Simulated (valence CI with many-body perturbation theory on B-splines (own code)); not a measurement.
# Cn99+ in brief

Computed by valence CI with perturbative core correlation (CI+MBPT): three valence electrons over a frozen Dirac-Fock core [Ne], radial functions for each j: 11 s, 11 p, 9 d, 7 f, 5 g, 2 h, 1 i, with the one-electron correlation potential Σ1, the two-electron term Σ2, the three-electron term Σ3, Breit, model QED; selected CI, second order for the rest (own B-spline code, finite nucleus).

The last digits are not significant, and no measured levels were compared; by estimate large intervals hold to a few tenths of a per cent, small ones and those within an open d or f shell to about a per cent. The start configuration was taken from a lighter ion of the sequence.

Levels are named by their leading jj configuration (3d3/2^4 stands for four electrons in 3d with j = 3/2), which in mixed levels can hold well under half, so a name can repeat and another be missing.

Rates and lifetimes use the calculated energies. Strong lines usually hold to 10 to 20 %, long lifetimes can be off by a factor of two.

What is the ground level?

(3s^2 3p1/2) J=1/2, composition 100 % 3s2 3p 2P°, g = 0.612.

How well does LS coupling describe the low levels?

Among the lowest 20 levels the leading LS term, summed over configurations, holds 60 % on average. For single configurations the figures are 56 % in LS and 93 % in jj coupling. Terms mix most in the J = 5/2 level at 37289 × 10³ cm⁻¹, where the leading one holds 38 %.

What is the ionisation energy?

19601 eV.

Where does the other parity begin?

At (3s 3p1/2^2) J=1/2, 2642.2 × 10³ cm⁻¹.

Among levels below 64142 × 10³ cm⁻¹, which E1 lines absorb most strongly from the ground level?

to (3s^2 3d3/2) J=3/2 at 0.3606 nm, f = 1.12; to (3s 3p1/2 3p3/2) J=1/2 at 0.3667 nm, f = 0.400; to (3s 3p1/2 3p3/2) J=3/2 at 0.3697 nm, f = 0.101.

What are the static dipole polarisabilities of the lowest levels?

(3s^2 3p1/2) J=1/2 0.000268 bohr³, of which the core gives 6.23e-06.

The run behind this took 1.9 min of wall time on one thread of Arm Neoverse V1. The host was shared with other jobs, which can slow a run.
